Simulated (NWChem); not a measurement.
Species: InH₄SCl; SMILES of its parts S.[Cl][InH2]

```xyz
7

In     0.6730     0.4253    -0.0063
H      1.3474     0.5013    -1.5816
H      1.3289     0.4428     1.5817
Cl    -1.6603     1.0605    -0.0052
S     -0.3420    -2.2467    -0.0460
H     -0.4603    -2.3286     1.2978
H     -1.4947    -1.5361    -0.1657
```
Atoms are numbered in this order, from 1.

Computed with NWChem. Coordinates come from a PBE0/def2-SVP optimisation. def2 effective core potentials on In; no spin-orbit coupling. Level BLYP/def2-TZVP: energy and gradient; each run changes one setting, and changes count from the defaults (medium grid, exact Coulomb integrals, symmetry on).

### Question
Which setting moves the energy most, and by about how much (tight SCF thresholds and tolerances; defaults; symmetry off; extra-fine grid; Coulomb fitting, Weigend set)?

### Answer
Coulomb fitting, Weigend set, by about 400 μHa.
```json
[
 {"setting": "defaults", "size of the energy change (μHa)": "< 10", "largest change of a gradient component (μHa/bohr)": "< 30", "time, defaults = 1 (rough)": "about 1"},
 {"setting": "Coulomb fitting, Weigend set", "size of the energy change (μHa)": "400", "largest change of a gradient component (μHa/bohr)": "100", "time, defaults = 1 (rough)": "0.2"},
 {"setting": "symmetry off", "size of the energy change (μHa)": "< 10", "largest change of a gradient component (μHa/bohr)": "other frame", "time, defaults = 1 (rough)": "about 1"},
 {"setting": "extra-fine grid", "size of the energy change (μHa)": "20", "largest change of a gradient component (μHa/bohr)": "300", "time, defaults = 1 (rough)": "about 1"},
 {"setting": "tight SCF thresholds and tolerances", "size of the energy change (μHa)": "< 10", "largest change of a gradient component (μHa/bohr)": "< 30", "time, defaults = 1 (rough)": "about 1"}
]
```
